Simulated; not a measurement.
Mt, 109 electrons, occupied as [Hg] 5f14 6p5 6d8 7s2 (a chosen configuration; the ground configuration is not known). Method: scalar-relativistic Kohn-Sham, HCTH/407, spin-polarised, spherical densities, point nucleus; open shells are filled with parallel spins first (spin-orbit coupling, left out, can overturn this in heavy ions); computed with a radial shooting solver on a logarithmic mesh with Libxc functionals.

Unscreened Slater integrals over Kohn-Sham orbitals (hartree). They are taken over the spin-up orbitals. Empty in this configuration: 7p.

integral       value
F0(6d,6d)    0.48126
F2(6d,6d)    0.25207
F4(6d,6d)    0.16735
F0(6d,7s)    0.39254
G2(6d,7s)    0.14088
F0(6d,6p)    0.56321
F2(6d,6p)    0.26946
G1(6d,6p)    0.29759
G3(6d,6p)    0.18697
F0(6d,7p)    0.25100
F2(6d,7p)   0.074265
G1(6d,7p)   0.038728
G3(6d,7p)   0.028009
F0(7s,7s)    0.34757
F0(7s,6p)    0.42687
G1(7s,6p)   0.047394
F0(7s,7p)    0.24076
G1(7s,7p)    0.10113
F0(6p,6p)    0.71991
F2(6p,6p)    0.39466
F0(6p,7p)    0.25854
F2(6p,7p)   0.045174
G0(6p,7p)  0.0060415
G2(6p,7p)  0.0083101
F0(7p,7p)    0.19955
F2(7p,7p)    0.10513

Derived for the open shells (J is the average intra-shell exchange parameter used in DFT+U). 6p: J = F2/5 = 0.07893 hartree. 6d: Racah B = F2/49 - 5 F4/441 = 0.003247 hartree, C = 35 F4/441 = 0.01328 hartree, C/B = 4.09, F4/F2 = 0.664, J = (F2 + F4)/14 = 0.02996 hartree.

Time and hardware: the run behind this took 0.61 s on one thread of Arm Neoverse N1. The host was shared with other jobs.
